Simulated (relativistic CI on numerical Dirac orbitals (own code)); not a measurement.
# Md III: what numerical and physical settings do to a radial Dirac CI calculation

Reference input:

```
atom Md  Z=101  charge=2  electrons=99
nucleus A=258  rms_radius_fm=5.8921
hamiltonian dirac-coulomb  breit=on  qed=on  c_scale=1
orbitals kli  potential=per-configuration
slater_scale 1
correlation none
mixing on
grid step=0.0125 r_max=86.5
scf mixing=0.4 start=green max_iterations=150 tolerance=2e-08 node_fill=0.05
configurations
  [Rn] 5f13
end
```

Computed lowest total energy -35700.95181 Ha, first excitation 16062.4 cm⁻¹, 13 SCF steps. Runs with settings changed; * marks those that are bad on purpose:

```tsv
Changed	Outcome	Lowest level	ΔE (Ha)	First excitation (cm⁻¹)	SCF steps	Message
SCF mixing 0.7, QED terms off	converged	5f13 2F°_7/2	-38.1	16006.0	15	
SCF tolerance 1e-10, end of the grid at 129.75 bohr	converged	5f13 2F°_7/2	6.1e-09	16062.4	16	
QED terms off, grid step 0.04, Slater scale 1.2	converged	5f13 2F°_7/2	-38.1	16229.1	14	
QED terms off, grid step 0.006, end of the grid at 43.25 bohr	converged	5f13 2F°_7/2	-38.1	16006.0	13	
end of the grid at 2.59 bohr *	not converged				13	orbital 5s not found
charge 1 *	refused				0	configuration [Rn] 5f13 has 99 electrons, the ion has 100
```

With so few configurations and no correlation, terms lie too far apart (by 10 to 50 % near neutrality), their order can be wrong, and levels of other configurations are missing.
